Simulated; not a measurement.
Reaction (hydrogenolysis of the Si–C bond): `BN[SiH2]C` + H₂ → `BN[SiH3]` + CH₄

Isolated molecules relaxed with PBE0-D4/def2-TZVP; ΔE leaves out vibrations. CCSD(T)/CBS is the MP2 limit (def2-TZVPP, def2-QZVPP) plus CCSD(T) − MP2 in def2-TZVPP, frozen cores. This one scheme is used for every species. Functionals use def2-TZVPP. B3LYP here is the variant with VWN-RPA as its local correlation; programs differ in this. Each species was taken in one conformer, which may not be the lowest.

`BN[SiH2]C`:

Z-matrix (Å, degrees):
```
Si
N 1 1.750
C 1 1.864 2 111.8
H 1 1.489 2 108.3 3 -120.2
H 1 1.483 2 106.7 3 121.6
B 2 1.397 1 126.8 3 -107.1
H 2 1.011 1 116.6 3 72.0
H 3 1.093 1 110.5 2 -178.9
H 3 1.092 1 110.8 2 61.1
H 3 1.093 1 111.1 2 -59.1
H 6 1.199 2 119.8 1 179.0
H 6 1.198 2 119.0 1 -0.9
```

H₂:

Z-matrix (Å, degrees):
```
H
H 1 0.746
```

`BN[SiH3]`:

Cartesian coordinates in Å:
```
B -0.513 0.304 1.440
N 0.187 -0.417 0.468
Si 0.292 -0.044 -1.234
H -1.117 1.285 1.112
H -0.499 -0.069 2.578
H 0.684 -1.239 0.784
H 1.708 0.170 -1.631
H -0.501 1.182 -1.472
H -0.241 -1.171 -2.045
```

CH₄:

Cartesian coordinates in Å:
```
C 0.000 0.000 0.000
H -0.001 -0.298 -1.048
H 1.012 -0.075 0.398
H -0.662 -0.656 0.565
H -0.348 1.029 0.086
```

(1) Is it downhill or uphill in electronic energy at CCSD(T)/CBS, and by how much? (Best estimate.)

(2) What do these levels give: revPBE-D4, PBE0-D4, B3LYP-D4, ωB97M-V, revPBE, PBE0, r2SCAN0, LC-ωPBE, RPA@PBE/def2-TZVPP, CCSD(T)/def2-TZVPP, HF/def2-QZVPP, CCSD/CBS(def2)? (Estimate.)

Largest T1 diagnostic among the species: 0.012.

Results:

(1) The calculation gave: Downhill: ΔE = -4.9 kcal/mol.

(2) Computed: revPBE-D4 -3.5, PBE0-D4 -5.0, B3LYP-D4 -5.7, ωB97M-V -4.9, revPBE -6.3, PBE0 -6.1, r2SCAN0 -5.4, LC-ωPBE -5.9, RPA@PBE/def2-TZVPP -6.0, CCSD(T)/def2-TZVPP -5.5, HF/def2-QZVPP -10.4, CCSD/CBS(def2) -5.8 kcal/mol.

At CCSD(T), def2-SVP lies −3.6 kcal/mol from the extrapolated value and def2-TZVPP −0.6 kcal/mol. In def2-TZVPP, CCSD(T) changes the Hartree–Fock value by +5.0 kcal/mol (the triples alone add +0.9 kcal/mol) and MP2 changes it by +6.1 kcal/mol. Leaving LDA and LC-ωPBE aside and taking each functional with its dispersion term where it has one, the values, not all of them listed here, spread over 3.1 kcal/mol, from BHLYP-D4 to revPBE-D4. LDA lies +1.5 kcal/mol from PBE without D4.

Wall times of runs on species here (2 to 12 atoms): CCSD(T)/def2-SVP single point (4 runs), 0.1 to 7.5 s each on 2 to 4 threads; PBE0-D4/def2-TZVPP single point (4 runs), 0.05 to 5 s each on 2 to 4 threads; B3LYP-D4/def2-TZVPP single point (4 runs), 0.1 to 7.5 s each on 2 to 4 threads; wB97M-V/def2-TZVPP single point (4 runs), 0.15 to 15 s each on 2 to 4 threads; CCSD(T)/def2-QZVPP single point (3 runs), 0.15 to 17 s each on 2 threads, plus one NVIDIA H100 GPU for one of the runs; PBE0-D4/def2-TZVP vibrational analysis (4 runs), 0.15 s to 3.8 min each on 2 to 4 threads. The processor was Arm Neoverse V2 (where recorded). Some hosts and some GPUs were shared with other jobs. The program was a development build.
